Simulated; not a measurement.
Calculated with an electronic-structure code (gas phase, PBE0-D4/def2-TZVP geometries, no zero-point term in ΔE). CCSD(T)/CBS is the MP2 limit (def2-TZVPP, def2-QZVPP) plus CCSD(T) − MP2 in def2-TZVPP, frozen cores. DFT in def2-TZVPP. B3LYP here is the variant with VWN-RPA as its local correlation; programs differ in this.

Consider the isomerisation: `CC1[SiH2][SiH2]1` → `C=C([SiH3])[SiH3]`.

`CC1[SiH2][SiH2]1`:

```xyz
12

C    -1.476    0.028    0.613
C    -0.059   -0.442    0.348
Si    1.412    0.765    0.309
Si    0.675   -0.488   -1.407
H    -1.708    0.936    0.050
H    -2.211   -0.728    0.322
H    -1.632    0.258    1.672
H     0.201   -1.349    0.899
H     2.593    0.430    1.140
H     1.054    2.203    0.364
H    -0.159    0.140   -2.460
H     1.310   -1.753   -1.849
```

`C=C([SiH3])[SiH3]`:

Z-matrix (Å, degrees):
```
Si
C 1 1.866
H 1 1.488 2 110.5
H 1 1.488 2 110.5 3 -118.9
H 1 1.488 2 109.4 3 120.6
Si 2 1.866 1 121.1 3 59.5
C 2 1.337 1 119.4 3 -120.5
H 6 1.488 2 109.4 1 179.6
H 6 1.488 2 110.5 1 -59.8
H 6 1.488 2 110.5 1 59.0
H 7 1.089 2 122.3 1 -180.0
H 7 1.089 2 122.3 1 0.0
```

```tsv
level	ΔE (kJ/mol)	difference from CCSD(T)/CBS
PBE-D4	-10.7	27.8
PBE0-D4	-12.0	26.5
B3LYP-D4	-45.1	-6.6
ωB97M-V	-35.2	3.3
PBE	-10.2	28.3
r2SCAN	-20.2	18.3
PBE0	-11.5	27.0
B3LYP	-44.3	-5.8
HF/def2-TZVPP	-79.3	-40.8
MP2/def2-TZVPP	-36.2	2.3
CCSD/def2-TZVPP	-43.9	-5.4
CCSD(T)/def2-TZVPP	-41.0	-2.5
HF/def2-QZVPP	-80.4	-41.9
MP2/def2-QZVPP	-35.2	3.3
SCS-MP2/def2-QZVPP	-48.4	-9.9
MP2/CBS(def2)	-33.8	4.7
CCSD(T)/CBS	-38.5	0
```

Largest T1 diagnostic among the species: 0.012.

In def2-TZVPP, CCSD(T) changes the Hartree–Fock value by +38.3 kJ/mol (the triples alone add +2.9 kJ/mol) and MP2 changes it by +43.0 kJ/mol.

CCSD(T)/CBS has its own doubt, a few kJ/mol and more with outer-core shells, so smaller differences from it don't rank the levels.

Wall-clock times of runs on species here (12 atoms): PBE-D4/def2-TZVPP single point (2 runs), 2.4 to 2.8 s each; PBE0-D4/def2-TZVPP single point (2 runs), 2.7 to 3.6 s each; B3LYP-D4/def2-TZVPP single point (2 runs), 4.3 to 6 s each; MP2/def2-QZVPP single point (2 runs), 21 s each; PBE0-D4/def2-TZVP relaxation (2 runs), 15 to 29 s each; CCSD(T)/def2-TZVPP single point (2 runs), 77 to 89 s each. They ran on 4 threads of AMD EPYC 7R43 or Arm Neoverse V2. The hosts were shared, and the program was a development build.
